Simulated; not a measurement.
Species: Mt. Configuration: [Rn] 5f14 6d7 7s1.5 6f0.5 (fractional occupations, a model configuration). All-electron calculation, Dirac Kohn-Sham, PBE, spin-unpolarised, spherical densities, finite nucleus; open shells fill j = l - 1/2 first; Fermi nuclear charge, rms radius 6.02 fm (estimated from 0.836 A^(1/3) + 0.57 fm). Program: a radial shooting solver on a logarithmic mesh with Libxc functionals.

Normalised radial functions P(r) = r R(r) (large component), r in bohr:

```
   r/bohr * 5f5/2, o 6d5/2, + 6f5/2 (the largest magnitude, 1.27, reaches the edge; | marks zero, & curves that meet)
 0.002129                             &
 0.003787                             &
 0.006736                             &
  0.01189                             &
  0.02115                             &o
  0.03762                             +*o
  0.06692                             +   &
   0.1181                             +o          *
   0.2101                        o    +             *
   0.3737                    *        +   o
   0.6595  *                          +    o
    1.173                &            +
    2.087              o            * +
    3.713                        o    &
    6.552                            o&
    11.66                             &+
    20.73                             &   +
    36.59                             &  +
    65.09                             &
```

5f5/2: eigenvalue -55.021 eV, 1 radial node at r = 0.313 bohr, <r> = 0.768 bohr, 90 % of the charge inside 1.17 bohr. 6d5/2: eigenvalue -8.267 eV, 3 radial nodes at r = 0.126, 0.321, 0.768 bohr, <r> = 2.03 bohr, 90 % of the charge inside 3.15 bohr. 6f5/2: eigenvalue -0.283 eV, 2 radial nodes at r = 0.309, 1.06 bohr, <r> = 27.0 bohr, 90 % of the charge inside 35.6 bohr.

The calculation behind this took 0.75 s on one thread (processor not recorded).
